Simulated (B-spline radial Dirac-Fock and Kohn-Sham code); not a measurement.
# Form factor and incoherent scattering function of Gd¹⁸⁺

System: gadolinium as Gd¹⁸⁺, configuration [Kr] 4d10.

Model: Dirac-Fock orbitals of the configuration average with a finite nucleus. Program: an atomic code on a B-spline grid. f₀ is the Fourier transform of the spherical electron density, S the Waller-Hartree incoherent function, and s = sin θ/λ.

| s (Å⁻¹) | f₀ | S |
| --- | --- | --- |
| 0 | 46.000 | 0.000 |
| 0.05 | 45.856 | 0.121 |
| 0.07 | 45.718 | 0.236 |
| 0.08 | 45.632 | 0.308 |
| 0.1 | 45.427 | 0.478 |
| 0.13 | 45.039 | 0.797 |
| 0.16 | 44.558 | 1.189 |
| 0.2 | 43.781 | 1.810 |
| 0.25 | 42.613 | 2.719 |
| 0.32 | 40.673 | 4.172 |
| 0.4 | 38.143 | 5.972 |
| 0.5 | 34.745 | 8.265 |
| 0.63 | 30.369 | 11.130 |
| 0.79 | 25.642 | 14.389 |
| 0.99 | 21.224 | 18.086 |
| 1.24 | 17.721 | 22.088 |
| 1.56 | 14.904 | 26.056 |
| 1.96 | 12.022 | 29.565 |
| 2.45 | 8.947 | 32.670 |
| 3.08 | 6.403 | 35.612 |
| 3.86 | 4.980 | 38.230 |
| 4.84 | 4.026 | 40.509 |
| 6.07 | 2.995 | 42.330 |

f₀ starts at the number of electrons, 46, and has fallen to half at s ≈ 0.91 Å⁻¹. The sum of ⟨r²⟩ over the electrons is 7.854 bohr².

Values without a named source are computed, but for edge energies of neutral atoms, which are taken from tables.
